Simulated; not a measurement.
The barium ion Ba4+, 52 electrons, occupied as [Kr] 4d10 5s2 5p4. Method: scalar-relativistic Kohn-Sham, PBE, spin-polarised, spherical densities, point nucleus; open shells are filled with parallel spins first (spin-orbit coupling, left out, can overturn this in heavy ions); computed with a radial shooting solver on a logarithmic mesh with Libxc functionals.

Unscreened Slater integrals over Kohn-Sham orbitals (hartree). They are taken over the spin-up orbitals.

\begin{tabular}{lr}
integral & value \\ \hline
F0(5p,5p) & 0.50663 \\
F2(5p,5p) & 0.27686 \\
F0(5p,5s) & 0.53482 \\
G1(5p,5s) & 0.36268 \\
F0(5p,4d) & 0.62582 \\
F2(5p,4d) & 0.18749 \\
G1(5p,4d) & 0.055954 \\
G3(5p,4d) & 0.054168 \\
F0(5s,5s) & 0.57034 \\
F0(5s,4d) & 0.69179 \\
G2(5s,4d) & 0.081677 \\
F0(4d,4d) & 1.1291 \\
F2(4d,4d) & 0.57481 \\
F4(4d,4d) & 0.38381 \\
\end{tabular}

Derived for the open shells (J is the average intra-shell exchange parameter used in DFT+U). 5p: J = F2/5 = 0.05537 hartree.

The run behind this took 0.2 s of wall time on one thread (processor not recorded).
